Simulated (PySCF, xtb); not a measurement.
Al(Me)(OH)2(SH2) (CH₇AlO₂S), SMILES S.[CH3][Al]([OH])[OH] (of its parts, which are bonded in the computed structure), neutral, multiplicity 1. The values are those of a single conformer.

Harmonic wavenumbers (cm⁻¹) from xtb with GFN2-xTB at its own minimum, in rising order: 81, 91, 103, 126, 156, 169, 198, 243, 274, 318, 337, 359, 387, 402, 567, 607, 630, 793, 908, 1136, 1334, 1479, 1489, 2452, 2463, 2970, 2978, 2989, 3803, 3813.

Q: What does r2SCAN-D4/def2-SVP in PySCF give at its own minimum? (Estimate from the structure and the level; the computed values follow.)

A: 67, 81, 106, 132, 167, 183, 216, 249, 265, 287, 397, 403, 546, 593, 619, 652, 673, 808, 874, 1190, 1206, 1427, 1429, 2582, 2694, 3019, 3115, 3122, 3917, 3936. Paired by order, the mean absolute difference is 66 cm⁻¹ and the zero-point energies are 48.1 and 50.0 kcal/mol.
